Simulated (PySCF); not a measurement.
PySCF was given this input:
```python
from pyscf import gto, scf, dft, solvent

mol = gto.Mole()
mol.atom = '''
    B     0.22785646    0.40696456    0.20460278
    C    -0.66088889   -0.35623061   -0.84764847
    C    -0.90746038   -1.65898545   -0.80306477
    H    -1.09859335    0.21880443   -1.65918104
    H    -1.51957146   -2.16578374   -1.53359994
    H    -0.49347226   -2.26642740   -0.01589776
    O     0.78664116   -0.27694620    1.22514403
    H     1.30842206    0.27188564    1.81183972
    O     0.46527194    1.75028914    0.13423991
    H     0.05872361    2.21125112   -0.59696702
'''
mol.basis = '6-31g'
mol.verbose = 3
mol.build()

mf = dft.RKS(mol)
mf.xc = 'pbe'
mf = mf.PCM()
mf.with_solvent.method = 'IEF-PCM'
mf.with_solvent.eps = 78.3553
mf.with_solvent.lebedev_order = 11
mf.kernel()
```

What does this run give for the Mulliken (on the basis functions themselves) charges in atom order, nuclear repulsion energy, dipole moment, HOMO energy, HOMO-LUMO gap?


```
Item                                                                                                                                                        Value
------------------------------------------------------------------  ---------------------------------------------------------------------------------------------
Mulliken (on the basis functions themselves) charges in atom order  B1 0.48, C2 -0.23, C3 -0.34, H4 0.14, H5 0.15, H6 0.16, O7 -0.58, H8 0.40, O9 -0.59, H10 0.41
nuclear repulsion energy                                                                                                                              154.9901 Eh
dipole moment                                                                                                                                              2.02 D
HOMO energy                                                                                                                                              -6.46 eV
HOMO-LUMO gap                                                                                                                                             5.26 eV
```
